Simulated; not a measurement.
# One elementary step

Start structure (SiH5O3F, closed shell), relaxed at PBE0-D4/def2-TZVP:

Si1  (0.362, -0.279, -0.286)
H2  (0.535, 1.177, -0.549)
O3  (1.446, -0.561, 0.892)
O4  (-1.195, -0.591, 0.087)
O5  (0.720, -1.197, -1.584)
H6  (-0.550, 2.189, 0.619)
F7  (-1.302, 2.148, 1.162)
H8  (1.630, -1.470, 1.135)
H9  (-1.631, 0.042, 0.665)
H10  (-0.015, -1.458, -2.140)
(Å)

The step: SiH₄O₃ ([OH][SiH]([OH])[OH]) + HF → SiH₃O₃F ([OH][Si]([OH])([OH])[F]) + H₂; bonds formed: Si1–F7, H2–H6; bonds broken: Si1–H2, H6–F7. Computed with an electronic-structure code (basis: def2-TZVPP and def2-QZVPP); correlated methods freeze the cores. Extrapolation: Hartree–Fock as exp(−7.88 √X), correlation as X^−2.97. Energies below are by CCSD(T) at an estimated basis limit (MP2 extrapolated from triple and quadruple zeta, plus CCSD(T) − MP2 in triple zeta).

Task: What are the electronic barrier and the energy of the step, from the start structure to the end structure? (An estimate is asked for; the value comes from the calculation.)

Result: By the calculation: Barrier 128.8 kJ/mol; step energy -129.5 kJ/mol (downhill); reverse barrier, their difference, 258.3 kJ/mol. Barrier and step energy count from the start structure, the reverse barrier from the end structure.

The saddle point: One imaginary mode of 941i cm⁻¹.
```
  pair  start (Å)  saddle (Å)  end (Å)
Si1–F7       3.28        1.96     1.58
 H2–H6       1.89        0.98     0.75
Si1–H2       1.49        1.67     3.48
 H6–F7       0.93        1.20     4.67
```

Zero-point energy (harmonic, PBE0-D4): ZPE is 167.1 kJ/mol at the start and 164.1 kJ/mol at the saddle, so the barrier goes from 128.8 to 125.8 kJ/mol.

No T1 diagnostic of these runs exceeds 0.013.

Labels in which every atom is bracketed show which atoms are joined, not bond orders.

For scale, one of the runs: CCSD(T)/def2-TZVPP, 236 basis functions, launched by `dft run in.yaml --threads 4 --pin off --events-out ev --progress --plain --max-ram 9574MiB`. The run took 2.6 min on 4 CPU threads of an Arm Neoverse V1 (shared host), with 4.7 GiB of host memory at its peak.
